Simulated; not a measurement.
Cu(py)(OtBu) (C9H14CuNO). The state is a singlet with charge 0. Geometry PBE-D4/def2-SVP; atoms count from 1.

```xyz
26

Cu   -0.642    0.274    0.110
N    -1.583   -1.330   -0.008
C    -0.938   -2.512   -0.220
C    -1.611   -3.731   -0.311
C    -3.010   -3.755   -0.180
C    -3.679   -2.539    0.040
C    -2.940   -1.357    0.119
H     0.157   -2.454   -0.319
H    -1.036   -4.653   -0.484
H    -3.566   -4.702   -0.246
H    -4.773   -2.498    0.150
H    -3.432   -0.387    0.290
O     0.142    1.876    0.250
C     1.531    2.050    0.113
C     1.981    1.657   -1.311
C     1.825    3.545    0.359
C     2.288    1.194    1.151
H     3.063    1.839   -1.486
H     1.776    0.577   -1.481
H     1.400    2.234   -2.059
H     1.264    4.161   -0.374
H     2.905    3.783    0.269
H     1.481    3.831    1.374
H     2.083    0.116    0.965
H     1.926    1.436    2.171
H     3.388    1.348    1.118
```

Single mean-field runs in def2-TZVP are fitted with def2-universal-jkfit. The restricted singlet is unstable towards broken spin symmetry in Hartree–Fock (as tested in another run); at PBE0-D4/def2-TZVP this wasn't settled.

Question: Estimate the Mulliken populations from the PBE0/def2-TZVP orbitals of the program.

Answer: 
```tsv
atom	charge (e)	d electrons
Cu1	-0.02	9.78
N2	0.00	–
C3	-0.08	–
C4	-0.09	–
C5	-0.12	–
C6	-0.09	–
C7	-0.02	–
H8	0.16	–
H9	0.15	–
H10	0.15	–
H11	0.15	–
H12	0.17	–
O13	-0.52	–
C14	0.35	–
C15	-0.36	–
C16	-0.35	–
C17	-0.36	–
H18	0.09	–
H19	0.08	–
H20	0.12	–
H21	0.11	–
H22	0.09	–
H23	0.11	–
H24	0.08	–
H25	0.12	–
H26	0.10	–
```
Mulliken values depend strongly on the basis.

Question: And the Mayer bond orders between heavy atoms (over 0.3)?

Answer: Cu1–N2 0.70 (1.86 Å); Cu1–O13 0.95 (1.79 Å); N2–C3 1.37 (1.36 Å); N2–C7 1.32 (1.36 Å); C3–C4 1.44 (1.40 Å); C4–C5 1.44 (1.40 Å); C5–C6 1.44 (1.41 Å); C6–C7 1.44 (1.40 Å); O13–C14 0.93 (1.41 Å); C14–C15 0.95 (1.54 Å); C14–C16 0.95 (1.54 Å); C14–C17 0.95 (1.54 Å).
